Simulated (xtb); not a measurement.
HgI2, charge +1, doublet, at a GFN2-xTB geometry (such geometries of metal compounds can be far from the true shape) (a state made from the parent by changing its charge; the spin is typed, not shown lowest).

Input for xtb:
```
$ xtb mol.xyz --gfn 0 --chrg 1 --uhf 1 --json

# file mol.xyz
3

Hg     0.00000000     0.00000000     0.00000000
I      0.00000000     0.00000000     2.68280601
I     -0.00000000    -0.00000000    -2.68280601
```

Predict the total energy from GFN0-xTB (xtb).

-6.0259 Eh

What is the computed partial charges in atom order (GFN0-xTB)?

Hg1 0.45, I2 0.28, I3 0.28
